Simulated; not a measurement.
Ge₅C. The state is a singlet with charge 0. Geometry PBE-D4/def2-SVP.

```
atom   x (Å)   y (Å)   z (Å)
 Ge1   0.980   1.970  -1.438
 Ge2  -0.855  -2.775   0.550
 Ge3  -1.438  -0.730  -0.737
 Ge4   0.897   1.698   1.083
 Ge5   0.407  -0.784   1.073
  C6   0.008   0.622  -0.531
```

B3LYP takes the VWN-RPA correlation. The restricted singlet is unstable towards broken spin symmetry in Hartree–Fock (as tested in another run); at PBE-D4/def2-TZVP, r2SCAN-D4/def2-TZVP, B3LYP-D4/def2-TZVP, PBE0-D4/def2-TZVP and others this wasn't settled. Another isomer (singlet) lies 1.92 eV lower at PBE0-D4/def2-TZVP; other spin states weren't run for this one.

**Question.** Estimate the orbital energies around the gap (eV) with PBE-D4/def2-TZVP, r2SCAN-D4/def2-TZVP, B3LYP-D4/def2-TZVP, PBE0-D4/def2-TZVP, r2SCAN0-D4/def2-TZVP.

**Answer.** 
```json
{"orbital": "HOMO−5", "PBE-D4/def2-TZVP": "-7.29", "r2SCAN-D4/def2-TZVP": "-7.63", "B3LYP-D4/def2-TZVP": "-7.97", "PBE0-D4/def2-TZVP": "-8.30", "r2SCAN0-D4/def2-TZVP": "-8.53"}
{"orbital": "HOMO−4", "PBE-D4/def2-TZVP": "-6.90", "r2SCAN-D4/def2-TZVP": "-7.22", "B3LYP-D4/def2-TZVP": "-7.62", "PBE0-D4/def2-TZVP": "-7.91", "r2SCAN0-D4/def2-TZVP": "-8.12"}
{"orbital": "HOMO−3", "PBE-D4/def2-TZVP": "-6.56", "r2SCAN-D4/def2-TZVP": "-6.89", "B3LYP-D4/def2-TZVP": "-7.31", "PBE0-D4/def2-TZVP": "-7.54", "r2SCAN0-D4/def2-TZVP": "-7.75"}
{"orbital": "HOMO−2", "PBE-D4/def2-TZVP": "-6.10", "r2SCAN-D4/def2-TZVP": "-6.39", "B3LYP-D4/def2-TZVP": "-6.69", "PBE0-D4/def2-TZVP": "-6.93", "r2SCAN0-D4/def2-TZVP": "-7.13"}
{"orbital": "HOMO−1", "PBE-D4/def2-TZVP": "-5.13", "r2SCAN-D4/def2-TZVP": "-5.37", "B3LYP-D4/def2-TZVP": "-5.65", "PBE0-D4/def2-TZVP": "-5.86", "r2SCAN0-D4/def2-TZVP": "-6.03"}
{"orbital": "HOMO", "PBE-D4/def2-TZVP": "-4.82", "r2SCAN-D4/def2-TZVP": "-5.05", "B3LYP-D4/def2-TZVP": "-5.25", "PBE0-D4/def2-TZVP": "-5.47", "r2SCAN0-D4/def2-TZVP": "-5.63"}
{"orbital": "LUMO", "PBE-D4/def2-TZVP": "-3.53", "r2SCAN-D4/def2-TZVP": "-3.60", "B3LYP-D4/def2-TZVP": "-3.05", "PBE0-D4/def2-TZVP": "-2.97", "r2SCAN0-D4/def2-TZVP": "-3.03"}
{"orbital": "LUMO+1", "PBE-D4/def2-TZVP": "-3.18", "r2SCAN-D4/def2-TZVP": "-3.21", "B3LYP-D4/def2-TZVP": "-2.64", "PBE0-D4/def2-TZVP": "-2.55", "r2SCAN0-D4/def2-TZVP": "-2.58"}
{"orbital": "LUMO+2", "PBE-D4/def2-TZVP": "-2.91", "r2SCAN-D4/def2-TZVP": "-2.95", "B3LYP-D4/def2-TZVP": "-2.40", "PBE0-D4/def2-TZVP": "-2.31", "r2SCAN0-D4/def2-TZVP": "-2.35"}
{"orbital": "LUMO+3", "PBE-D4/def2-TZVP": "-2.40", "r2SCAN-D4/def2-TZVP": "-2.37", "B3LYP-D4/def2-TZVP": "-1.85", "PBE0-D4/def2-TZVP": "-1.72", "r2SCAN0-D4/def2-TZVP": "-1.71"}
{"orbital": "LUMO+4", "PBE-D4/def2-TZVP": "-1.94", "r2SCAN-D4/def2-TZVP": "-1.89", "B3LYP-D4/def2-TZVP": "-1.34", "PBE0-D4/def2-TZVP": "-1.21", "r2SCAN0-D4/def2-TZVP": "-1.18"}
{"orbital": "LUMO+5", "PBE-D4/def2-TZVP": "-0.86", "r2SCAN-D4/def2-TZVP": "-0.71", "B3LYP-D4/def2-TZVP": "-0.28", "PBE0-D4/def2-TZVP": "-0.13", "r2SCAN0-D4/def2-TZVP": "-0.04"}
```

Wall times with 6 atoms in the input: PBE-D4/def2-TZVP single point, 2.9 s; r2SCAN-D4/def2-TZVP single point, 5.5 s; B3LYP-D4/def2-TZVP single point, 7 s; PBE0-D4/def2-TZVP single point, 7.5 s; r2SCAN0-D4/def2-TZVP single point, 10 s. They ran on 4 threads of Intel Xeon 6975P-C. Launch command: `dft run in.yaml --threads 4 --pin off --events-out ev --progress --plain --max-ram 4787MiB`. The times give a sense of scale, and aren't a controlled comparison. The hosts were shared, and the program was a development build.
